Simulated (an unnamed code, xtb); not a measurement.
**Ranking isomers of C4H8O2Si**

7 gas-phase structures of C4H8O2Si, from a drawn sample of its isomers (lower ones may exist). Each was relaxed with GFN2-xTB; where two conformers were screened, the lower at r2SCAN-D4/def2-SVP is listed:

A. `O=C[C@@]1([SiH3])CCO1`, a singlet
B. `O=C[C@@H]1C[C@@H]([SiH3])O1`, a singlet
C. `O=C[C@@H]1OC[C@@H]1[SiH3]`, a singlet
D. `O=C[C@@H]1OC[C@H]1[SiH3]`, a singlet
E. `O=C[C@@H]1C[C@H]([SiH3])O1`, a singlet
F. `O=C[C@@H]1CO[C@H]1[SiH3]`, a singlet
G. `O=CC1([SiH3])COC1`, a singlet

Q: Estimate their order in r2SCAN-D4/def2-SVP energy at these geometries, lowest first.

A: Calculated order at r2SCAN-D4/def2-SVP: G (0.0), A (0.0), D (0.8), C (0.8), E (2.6), B (2.6), F (3.1) kcal/mol. Less than 1 kcal/mol parts G and A; A and D; D and C; E and B; B and F, so the order within those pairs means little.

Energies above the lowest of each column, in kcal/mol; the last columns are at PBE0-D3(BJ)/def2-SVP geometries and were run for some of them only (a dash: not run or not comparable):

| structure | GFN2-xTB | HF/STO-3G | r2SCAN-D4/def2-SVP | PBE0-D3(BJ)/def2-SVP | CCSD(T)/def2-SVP + ΔMP2/def2-TZVPP |
| --- | --- | --- | --- | --- | --- |
| G | 2.1 | 2.2 | 0.0 | 0.6 | 0.0 |
| A | 0.0 | 2.5 | 0.0 | 0.9 | 0.4 |
| D | 4.6 | 0.0 | 0.8 | 1.1 | 0.2 |
| C | 3.5 | 1.7 | 0.8 | 0.0 | 0.1 |
| E | 4.9 | 1.0 | 2.6 | 2.8 | 2.2 |
| B | 5.1 | 0.7 | 2.6 | 3.3 | 2.6 |
| F | 5.7 | 1.1 | 3.1 | – | – |

CCSD(T)/def2-SVP + ΔMP2/def2-TZVPP has A and C and D and G within 1 kcal/mol of each other at the bottom, and every level picks one of them. CCSD(T)/def2-SVP + ΔMP2/def2-TZVPP orders those it was run on as G (0.0), C (0.1), D (0.2), A (0.4), E (2.2), B (2.6) kcal/mol. Less than 1 kcal/mol parts G and C; C and D; D and A; E and B, so the order within those pairs means little. Flexible structures stand in one conformer each, not always the lowest. Frequencies (GFN2-xTB) were run for A, B, C, D, E, G alone. ΔMP2 is the change of the MP2 energy from the smaller to the larger basis.

Over these structures GFN2-xTB departs from r2SCAN-D4/def2-SVP by 0.7 kcal/mol on average once a common shift is removed. The r2SCAN-D4/def2-SVP energy: about 1.6 s on a shared host (unnamed code).

Hardware for the timed runs behind this: 2 threads of Intel Xeon 6975P-C (Granite Rapids). The machines were shared with other jobs. The unnamed code was a development build.
